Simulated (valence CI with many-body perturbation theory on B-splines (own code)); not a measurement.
**E1 line list for Cn LXXXI**

Method: valence CI with perturbative core correlation (CI+MBPT): four valence electrons over a frozen Dirac-Fock core [Ar] 3d10, a basis of 11 s, 11 p, 10 d, 8 f, 5 g, 2 h functions for each j, with the one-electron correlation potential Σ1, the two-electron term Σ2, the three-electron term Σ3, Breit, model QED; selected CI, second order for the rest, scaled by the run's own slope (own B-spline code, finite nucleus).

No measured spectrum was set against this ion. As an estimate, large intervals hold to a few tenths of a per cent, small ones and those within an open d or f shell to about a per cent. Among the levels kept, up to 630 cm⁻¹ of a level comes from second order outside the variational space, and about a tenth of that is noise between levels of different J, which matters for small intervals. The start configuration was taken from a lighter ion of the sequence.

Lines 1 to 50 of 562 in falling wavelength, among levels below 25026 × 10³ cm⁻¹, chosen from the strongest by gf and those to the six lowest levels. Wavelengths and rates use the calculated energies. Electric multipoles are in the length gauge, E1 and E2 with the static RPA response of the core. Weak lines are less certain than strong ones. Lines between different terms over intervals too small for the method are left out, as are lines whose strength nearly cancels. Where a level lies close to another of its J and parity, the split of strength between their lines is uncertain. The highest levels of a list are the least certain.

Levels are named by their leading jj configuration (3d3/2^4 stands for four electrons in 3d with j = 3/2), which in mixed levels can hold well under half, so a name can repeat and another be missing. Letters in brackets count levels of one name in rising energy.

| λ vac (Å) | Upper | Lower | A (s⁻¹) | S (a.u.) |
| --- | --- | --- | --- | --- |
| 121.8 | (4s^2 4p1/2 5p1/2) J=1 | (4s^2 4p1/2 5s) J=1 | 2.67e+10 | 7.15e-02 |
| 106.4 | (4s^2 4p1/2 5p1/2) J=0 | (4s^2 4p1/2 5s) J=1 | 6.46e+10 | 3.84e-02 |
| 71.28 | (4s 4p1/2 4d3/2^2) J=3 | (4s^2 4d3/2^2) J=2 | 3.09e+10 | 3.86e-02 |
| 67.02 | (4s 4p1/2^2 4d3/2) J=2 | (4s^2 4p1/2 4d3/2) J=1 | 3.33e+10 | 2.47e-02 |
| 66.83 | (4s 4p1/2 4p3/2 4d3/2) J=4 | (4s^2 4p3/2 4d3/2) J=3 | 3.75e+10 | 4.97e-02 |
| 66.34 | (4s 4p1/2 4d3/2 4d5/2) J=5 | (4s^2 4d3/2 4d5/2) J=4 | 4.10e+10 | 6.50e-02 |
| 65.08 | (4s 4p1/2 4p3/2 4f5/2) J=5 | (4s^2 4p3/2 4f5/2) J=4 | 4.47e+10 | 6.69e-02 |
| 62.59 | (4s 4p1/2 4d5/2^2) J=5 | (4s^2 4d5/2^2) J=4 | 5.31e+10 | 7.07e-02 |
| 62.26 | (4s 4p1/2 4p3/2 4f7/2) J=6 | (4s^2 4p3/2 4f7/2) J=5 | 6.27e+10 | 9.71e-02 |
| 61.91 | (4s 4p1/2 4p3/2 4d5/2) J=5 | (4s^2 4p3/2 4d5/2) J=4 | 4.97e+10 | 6.40e-02 |
| 61.85 | (4s 4p1/2 4d3/2 4d5/2) J=3 [b] | (4s^2 4p3/2 4f5/2) J=3 [a] | 3.65e+10 | 2.98e-02 |
| 61.54 | (4s 4p1/2 4p3/2 4f7/2) J=5 [b] | (4s^2 4p3/2 4f7/2) J=4 | 5.41e+10 | 6.85e-02 |
| 61.27 | (4s 4p1/2 4d5/2^2) J=3 [a] | (4s^2 4d5/2^2) J=2 | 5.71e+10 | 4.54e-02 |
| 61.10 | (4s 4p1/2 4p3/2 4f7/2) J=4 [b] | (4s^2 4p3/2 4f7/2) J=3 | 4.31e+10 | 4.37e-02 |
| 60.92 | (4s 4p1/2^2 4p3/2) J=2 | (4s^2 4p1/2 4p3/2) J=2 | 4.44e+10 | 2.48e-02 |
| 60.81 | (4s 4p1/2 4p3/2^2) J=3 | (4s^2 4p3/2^2) J=2 | 5.06e+10 | 3.93e-02 |
| 60.79 | (4s 4p1/2 4p3/2 4d5/2) J=4 [c] | (4s^2 4p3/2 4d5/2) J=3 | 3.84e+10 | 3.83e-02 |
| 60.71 | (4s 4p1/2^2 4f5/2) J=3 | (4s^2 4p1/2 4f5/2) J=2 | 6.41e+10 | 4.96e-02 |
| 60.39 | (4p1/2^2 4p3/2 4d5/2) J=4 | (4s 4p1/2 4p3/2 4d5/2) J=3 [c] | 3.65e+10 | 3.57e-02 |
| 60.32 | (4s 4p1/2^2 4d5/2) J=3 | (4s^2 4p1/2 4d5/2) J=3 | 4.42e+10 | 3.35e-02 |
| 60.00 | (4p1/2^2 4p3/2 4d5/2) J=3 | (4s 4p1/2 4p3/2 4d5/2) J=2 [d] | 3.99e+10 | 2.98e-02 |
| 59.94 | (4s 4p1/2 4d3/2 4d5/2) J=3 [d] | (4s^2 4p3/2 4f5/2) J=3 [b] | 4.22e+10 | 3.14e-02 |
| 59.86 | (4s 4p1/2 4p3/2 4f5/2) J=4 [c] | (4s^2 4p3/2 4f5/2) J=4 | 5.97e+10 | 5.69e-02 |
| 59.73 | (4s 4p1/2 4p3/2 4d5/2) J=3 [b] | (4s^2 4p3/2 4d5/2) J=2 | 4.12e+10 | 3.04e-02 |
| 59.70 | (4s 4p1/2 4p3/2 4f7/2) J=3 [b] | (4s^2 4p3/2 4f7/2) J=3 | 4.34e+10 | 3.19e-02 |
| 59.60 | (4s 4p1/2 4p3/2 4f5/2) J=3 [c] | (4s^2 4p3/2 4f5/2) J=2 [b] | 4.02e+10 | 2.94e-02 |
| 59.58 | (4s 4p1/2^2 4d5/2) J=3 | (4s^2 4p1/2 4d5/2) J=2 | 6.01e+10 | 4.39e-02 |
| 59.37 | (4s 4p1/2 4d3/2^2) J=2 [b] | (4s^2 4d3/2^2) J=2 | 4.68e+10 | 2.41e-02 |
| 59.36 | (4p1/2^2 4p3/2^2) J=2 | (4s 4p1/2 4p3/2^2) J=2 [b] | 4.24e+10 | 2.19e-02 |
| 59.34 | (4s 4p1/2 4p3/2 4d3/2) J=3 [c] | (4s^2 4p3/2 4d3/2) J=3 | 6.54e+10 | 4.72e-02 |
| 59.33 | (4s 4p1/2^2 4f7/2) J=4 | (4s^2 4p1/2 4f7/2) J=4 | 4.99e+10 | 4.63e-02 |
| 59.17 | (4p1/2^2 4p3/2 4d5/2) J=3 | (4s 4p1/2 4p3/2 4d5/2) J=3 [d] | 4.73e+10 | 3.39e-02 |
| 59.08 | (4s 4p1/2^2 4f7/2) J=4 | (4s^2 4p1/2 4f7/2) J=3 | 8.77e+10 | 8.04e-02 |
| 58.94 | (4s 4p1/2^2 4p3/2) J=2 | (4s^2 4p1/2 4p3/2) J=1 | 4.92e+10 | 2.49e-02 |
| 58.69 | (4s 4p1/2 4d5/2^2) J=2 [b] | (4s^2 4d5/2^2) J=2 | 6.11e+10 | 3.05e-02 |
| 58.35 | (4p1/2^2 4p3/2 4d3/2) J=2 | (4s 4p1/2 4p3/2 4d3/2) J=2 [b] | 5.18e+10 | 2.54e-02 |
| 58.35 | (4p1/2^2 4p3/2 4d5/2) J=4 | (4s 4p1/2 4p3/2 4d5/2) J=4 [b] | 3.19e+10 | 2.82e-02 |
| 58.32 | (4s 4p1/2 4p3/2 4d5/2) J=2 [c] | (4s^2 4p3/2 4d5/2) J=1 | 6.17e+10 | 3.02e-02 |
| 58.29 | (4s 4p1/2^2 4d3/2) J=1 | (4s^2 4p1/2 4d3/2) J=2 | 9.78e+10 | 2.87e-02 |
| 58.23 | (4s 4p1/2 4p3/2 4f7/2) J=2 [c] | (4s^2 4p3/2 4f7/2) J=2 | 4.39e+10 | 2.14e-02 |
| 58.21 | (4p1/2^2 4p3/2 4d3/2) J=1 | (4s 4p1/2 4p3/2 4d3/2) J=1 [c] | 7.60e+10 | 2.22e-02 |
| 58.10 | (4s 4p1/2^2 4f5/2) J=2 | (4s^2 4p1/2 4f5/2) J=3 | 1.01e+11 | 4.89e-02 |
| 57.90 | (4p1/2^2 4p3/2 4d3/2) J=3 | (4s 4p1/2 4p3/2 4d3/2) J=3 [c] | 8.03e+10 | 5.39e-02 |
| 57.89 | (4s 4p1/2 4d5/2^2) J=4 [b] | (4s^2 4d5/2^2) J=4 | 5.69e+10 | 4.91e-02 |
| 57.88 | (4s 4p1/2 4p3/2 4d5/2) J=2 [b] | (4s^2 4p3/2 4d5/2) J=2 | 5.33e+10 | 2.55e-02 |
| 57.33 | (4s 4p1/2^2 4f7/2) J=3 | (4s^2 4p1/2 4f7/2) J=4 | 1.01e+11 | 6.56e-02 |
| 57.22 | (4s 4p1/2^2 4f5/2) J=3 | (4s^2 4p1/2 4f5/2) J=3 | 6.04e+10 | 3.91e-02 |
| 57.14 | (4s 4p1/2 4d5/2^2) J=3 [b] | (4s^2 4d5/2^2) J=4 | 7.65e+10 | 4.93e-02 |
| 56.95 | (4s 4p1/2 4p3/2 4f7/2) J=3 [d] | (4s^2 4p3/2 4f7/2) J=2 | 8.52e+10 | 5.44e-02 |
| 56.61 | (4p1/2^2 4p3/2 4d5/2) J=1 | (4s 4p1/2 4p3/2 4d5/2) J=2 [c] | 1.12e+11 | 3.02e-02 |

The run behind this took 2.4 min on one thread of Arm Neoverse V2. The host was shared, so the time is rough.
